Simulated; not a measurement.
Results of a calculation; reference values are marked as such.
Valence configurations of Mc (all share [Rn]). Level of theory: Dirac Kohn-Sham, PBE, spin-unpolarised, spherical densities, finite nucleus; open shells fill j = l - 1/2 first; Fermi nuclear charge, rms radius 6.1 fm (estimated from 0.836 A^(1/3) + 0.57 fm) (a radial shooting solver on a logarithmic mesh with Libxc functionals). Energies are relative to 5f14 6d10 7s2 7p3; eigenvalues in eV.

valence                E (eV)  e(5f5/2)  e(5f7/2)  e(6d3/2)  e(6d5/2)  e(7p1/2)
5f14 6d10 7s2 7p3       0.000   -112.55   -104.61   -22.515   -17.632    -7.359
5f14 6d10 7s1 7p4      14.637   -115.35   -107.41   -25.059   -20.091    -8.940
5f14 6d9.5 7s1.5 7p4   15.440   -116.39   -108.45   -25.713   -20.684    -9.134
5f14 6d9 7s2 7p4       16.386   -117.45   -109.51   -26.373   -21.283    -9.331
5f14 6d9 7s1 7p5       32.471   -120.07   -112.13   -28.700   -23.526   -10.738
5f14 6d8.5 7s1.5 7p5   33.828   -121.16   -113.21   -29.370   -24.135   -10.942
5f14 6d8 7s2 7p5       35.332   -122.26   -114.31   -30.046   -24.749   -11.148
5f13.5 6d10 7s2 7p3.5  52.410   -118.71   -110.69   -25.243   -20.111    -8.440
5f13 6d10 7s2 7p4      107.60   -124.89   -116.78   -27.959   -22.579    -9.490
5f13 6d9 7s2 7p5       127.87   -129.78   -121.67   -31.722   -26.136   -11.344

A standard periodic table (an extrapolation for this element) lists [Rn] 5f14 6d10 7s2 7p3 as the ground configuration; this level of theory agrees among the configurations tried. The energies are those of spherical spin-averaged densities, not of single terms.

Run times: 10 timed runs behind this needed 0.23 to 0.26 s of wall time each (median 0.24 s), on one thread of Intel Xeon Platinum 8488C. The hosts were shared with other jobs, which can slow a run.
